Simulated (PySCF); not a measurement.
Compound: C₆H₅N₃Se.
SMILES with atom numbers: `[CH3:1][Se:2][C:3]#[C:4][c:5]1[n:6][cH:7][n:8][cH:9][n:10]1` (hydrogens: H11, H12, H13 on C1; H14 on C7; H15 on C9)

Computed by this run: PBE0-D3(BJ)/def2-SVP geometry optimisation, gas phase (PySCF); density fitting, grid level 2; the optimiser is geomeTRIC in internal coordinates, started from a GFN2-xTB structure.

Step 0: E = -76084.7743 eV
```
atom  x, y, z in Å  |  force x, y, z in eV/Å
C1      3.8953   -0.4282    0.1606   -0.279   0.382  -0.016
Se2     3.2131    1.4108    0.0972    0.327  -0.115   0.010
C3      1.4646    0.9940    0.0571    0.498   0.151   0.013
C4      0.2805    0.7275    0.0305    0.088  -0.004   0.004
C5     -1.0772    0.3657    0.0018   -0.726  -0.194  -0.020
N6     -1.3715   -0.9419    0.0217    0.565  -0.034   0.014
C7     -2.6558   -1.2214   -0.0083   -0.138   0.142  -0.001
N8     -3.6419   -0.3375   -0.0537   -0.431  -0.104  -0.012
C9     -3.2422    0.9260   -0.0692   -0.061  -0.204   0.006
N10    -1.9945    1.3398   -0.0442    0.469   0.345   0.006
H11     3.5680   -0.9593   -0.7291   -0.084  -0.161  -0.299
H12     4.9801   -0.3715    0.1895    0.395   0.086   0.009
H13     3.5180   -0.9152    1.0558   -0.099  -0.149   0.301
H14    -2.9302   -2.2695    0.0064   -0.144  -0.496   0.005
H15    -4.0108    1.6886   -0.1049   -0.380   0.356  -0.020
```

**Question.** Estimate the geometry and energy of step 1. (The exact step hangs on the optimiser's Hessian estimate; all steps are aligned on step 0, rigid shifts and turns removed.)

**Answer.** E = -76084.8118 eV, largest force 0.132 eV/Å
```
atom  x, y, z in Å  |  force x, y, z in eV/Å
C1      3.9449   -0.4125    0.1618    0.020  -0.093   0.002
Se2     3.2281    1.3960    0.0983   -0.060   0.063  -0.002
C3      1.4700    0.9669    0.0588    0.128  -0.003   0.004
C4      0.2816    0.6915    0.0315   -0.106  -0.015  -0.002
C5     -1.1028    0.3440    0.0010    0.125   0.042   0.001
N6     -1.4095   -0.9602    0.0199   -0.044  -0.056   0.002
C7     -2.7079   -1.2223   -0.0094    0.016  -0.058   0.000
N8     -3.6852   -0.3210   -0.0547   -0.033  -0.011  -0.001
C9     -3.2625    0.9403   -0.0700   -0.022   0.068  -0.002
N10    -1.9988    1.3386   -0.0444   -0.056   0.006  -0.001
H11     3.6394   -0.9637   -0.7368    0.018   0.011   0.026
H12     5.0400   -0.3136    0.1888   -0.055   0.016  -0.002
H13     3.5910   -0.9197    1.0685    0.019   0.010  -0.025
H14    -3.0018   -2.2808    0.0048    0.010   0.046   0.000
H15    -4.0310    1.7245   -0.1071    0.040  -0.028   0.001
```

The energy changes by -0.0375 eV. The first-order estimate −F·Δx gives -0.0788 eV and the mean of the old and new forces, exact on a quadratic surface, -0.0375 eV. The step makes an angle of 77° with the force vector and moves no atom by more than 0.083 Å.

What follows is the cost of the whole optimisation. The run took 87 s on one thread of an Arm Neoverse V1, no GPU, shared host, and the process peaked at 0.90 GiB of memory.
